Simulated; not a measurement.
The same molecule with X = B, Al, Ga, In. PBE0-D4/def2-TZVP geometries, multiplicity 1. Each molecule was computed in one conformer, which needn't be the lowest.

Elements past krypton have def2 core potentials. Scalar relativity is left out up to krypton.

| X | molecule | mean X–C bond length / Å | mean X–H bond length / Å | mean X–O bond length / Å | HOMO–LUMO gap (PBE0/def2-TZVPP) / eV | HOMO energy (PBE/def2-TZVPP) / eV | LUMO energy (PBE0/def2-TZVPP) / eV |
| --- | --- | --- | --- | --- | --- | --- | --- |
| Al | `[CH3][AlH-]([CH3])[OH2+]` | 1.969 | 1.613 | 2.048 | 6.67 | -5.79 | -0.38 |
| Ga | `[CH3][GaH-]([CH3])[OH2+]` | 1.982 | 1.591 | 2.234 | 6.89 | -5.88 | -0.22 |
| In | `[CH3][InH-]([CH3])[OH2+]` | 2.171 | 1.734 | 2.469 | 6.34 | -5.66 | -0.47 |

(1) Give the row for X = B, `C[BH-](C)[OH2+]`. (Best estimate.)

## Answers

(1) Computed: 
```json
{"X": "B", "molecule": "`C[BH-](C)[OH2+]`", "mean X–C bond length / Å": "1.595", "mean X–H bond length / Å": "1.212", "mean X–O bond length / Å": "1.760", "HOMO–LUMO gap (PBE0/def2-TZVPP) / eV": "7.63", "HOMO energy (PBE/def2-TZVPP) / eV": "-6.38", "LUMO energy (PBE0/def2-TZVPP) / eV": "-0.10"}
```

From B to In the mean X–C bond length rises at each step, by 0.576 Å in all; the mean X–H bond length isn't monotonic: highest at In, lowest at B; the mean X–O bond length rises at each step, by 0.709 Å in all; the HOMO–LUMO gap (PBE0/def2-TZVPP) isn't monotonic: highest at B, lowest at In; the HOMO energy (PBE/def2-TZVPP) isn't monotonic: highest at In, lowest at B; the LUMO energy (PBE0/def2-TZVPP) isn't monotonic: highest at B, lowest at In. Bonds lengthen as the atom grows down the group.

Positive LUMOs are unbound, so they and the gaps depend on the basis.

Wall times of runs on species here (13 atoms): PBE0-D4/def2-TZVPP single point (4 runs), 3 to 4.6 s each on 2 to 4 threads; PBE0-D4/def2-TZVP relaxation (4 runs), 25 to 38 s each on 2 to 4 threads, plus one NVIDIA H100 GPU for one of the runs; PBE0-D4/def2-TZVP vibrational analysis (4 runs), 2.2 to 4.7 min each on 2 to 4 threads, plus one NVIDIA H100 GPU for one of the runs. They ran on AMD EPYC 7R13 or Arm Neoverse V2 (where recorded). Some hosts and some GPUs were shared, and the program was a development build.
